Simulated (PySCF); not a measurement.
C₂H₃N₃, singlet, geometry from GFN2-xTB; SVWN5/def2-SVP run with PySCF.

This input is right and runs as meant.

Here is a job for PySCF.
```python
from pyscf import gto, scf, dft

mol = gto.M(
    atom='''
C 
N  1 1.349459
C  2 1.307993 1 103.533697
N  3 1.347145 2 109.766704 1 0.000000
N  1 1.310556 2 113.963640 3 0.000000
H  1 1.069826 5 122.930774 4 -180.000000
H  3 1.070265 2 125.978741 1 180.000000
H  4 1.008015 5 120.544672 1 -180.000000
''',
    basis='def2-svp',
    charge=0,
    spin=0,
    verbose=4,
)

mf = dft.RKS(mol)
mf.xc = 'lda,vwn'
mf.kernel()
mf.analyze()
```

It converges to -240.06996 Eh.

Edit:
```diff
     charge=0,
-    spin=0,
+    spin=1,
 )
```

What does the program do after this edit?

spin was given the multiplicity 2S+1, but PySCF reads 2S. The program stops before any SCF cycle: `RuntimeError: Electron number 36 and spin 1 are not consistent`.

Edit:
```diff
 mf = dft.RKS(mol)
-mf.xc = 'lda,vwn'
+mf.xc = 'ldav,wn'
 mf.kernel()
```

Predict the outcome of the edited job.

The functional is misspelt as ldav,wn. The program stops before any SCF cycle: `KeyError: "LibXCFunctional: name 'LDAV' not found."`.

Edit:
```diff
 C  2 1.307993 1 103.533697
-N  3 1.347145 2 109.766704 1 0.000000
+N  3 1.347145 3 109.766704 1 0.000000
 N  1 1.310556 2 113.963640 3 0.000000
```

What happens when this is run?

Row 4 names one atom for both the bond and the angle. The program stops before any SCF cycle: `numpy.linalg.LinAlgError: A singular matrix detected: slice(s) [0] are singular.`.
